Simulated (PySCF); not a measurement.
A GIAO shielding run with PySCF (density fitting, non-relativistic, gas phase) on SMILES FC(F)(F)CCP1CCC1, C$_{6}$H$_{10}$F$_{3}$P:

```
{"job": {"kind": "nmr", "xc": "PBE0", "basis": "pcSseg-1"}, "charge": 0, "multiplicity": 1}
F      3.951898    -0.298546    -1.175883
C      2.987559     0.101823    -0.331546
F      3.502291     0.010634     0.904172
F      2.799623     1.411131    -0.567104
C      1.713530    -0.700589    -0.491473
C      0.646090    -0.225955     0.489897
P     -0.930218    -1.219835     0.282464
C     -2.042409    -0.083345     1.279024
C     -2.328800     0.813220     0.064800
C     -1.767779    -0.135654    -1.004926
H      1.956296    -1.751178    -0.321635
H      1.378596    -0.583276    -1.524413
H      0.449236     0.839015     0.349092
H      0.996659    -0.381710     1.514037
H     -1.571735     0.400926     2.133103
H     -2.927198    -0.617803     1.623801
H     -3.382133     1.061553    -0.066876
H     -1.770045     1.747193     0.111076
H     -2.550054    -0.693596    -1.519059
H     -1.116555     0.316672    -1.751587
```

Hardware: 1 thread of an Arm Neoverse V2, shared host. The job also computes population analyses, field gradients, ring-centre shieldings.

Q: How large is the calculation?

A: 88 electrons, 227 basis functions and 1198 auxiliary functions.

Q: How long does it take?

A: 41 s of wall time, with 14 SCF cycles and 5 response iterations. Times on a shared host scatter by some tens of per cent.
